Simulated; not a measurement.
Program: an electronic-structure code. Geometries: PBE0-D4/def2-TZVP. ΔE: electronic, gas phase. CCSD(T)/CBS is the MP2 limit (def2-TZVPP, def2-QZVPP) plus CCSD(T) − MP2 in def2-TZVPP, frozen cores. This one scheme is used for every species. Functionals use def2-TZVPP. B3LYP here is the variant with VWN-RPA as its local correlation; programs differ in this. def2 core potentials past Kr. For Sn outer-core shells are correlated without core-valence functions, which leaves a few kJ/mol of doubt a bond. One conformer a species, not always the lowest.

`C[O][Sn]([NH2])([F])[F]` → `[F][Sn][F]` + `CON`  (stannylene formation by 1,1-elimination)

CCSD(T)/CBS gives +2.04 eV.

Question: Another level gave +1.81 eV. Which?
A. B2PLYP/def2-TZVPP
B. ωB97M-V/def2-TZVPP
C. r2SCANh/def2-TZVPP
D. B3LYP/def2-TZVPP

Answer: B. ωB97M-V 1.81, r2SCANh 1.88, B2PLYP 1.73, B3LYP 1.43 eV.

Largest T1 diagnostic among the species: 0.017.

The D4 term adds +0.16 eV with B3LYP and +0.09 eV with PBE0; it sums over pairs of atoms, weighted by their polarisabilities, and B3LYP, whose exchange is more repulsive, gets the larger term. From PBE to PBE0 (25 % exact exchange), in def2-TZVPP and without D4, ΔE moves by +0.23 eV. In def2-TZVPP, CCSD(T) changes the Hartree–Fock value by +0.09 eV (the triples alone add +0.04 eV) and MP2 changes it by +0.18 eV.

CCSD(T)/CBS has its own doubt, a few kJ/mol and more with outer-core shells, so smaller differences from it don't rank the levels.

Wall-clock times of runs on species here (3 to 11 atoms): PBE0-D4/def2-TZVPP single point (3 runs), 0.65 to 5.5 s each on 2 to 4 threads; PBE0-D4/def2-TZVP vibrational analysis (3 runs), 8 to 98 s each on 2 to 4 threads, plus one NVIDIA H100 GPU for one of the runs. They ran on AMD EPYC 7R13 or Arm Neoverse V1 (where recorded). Some hosts and some GPUs were shared, and the program was a development build.
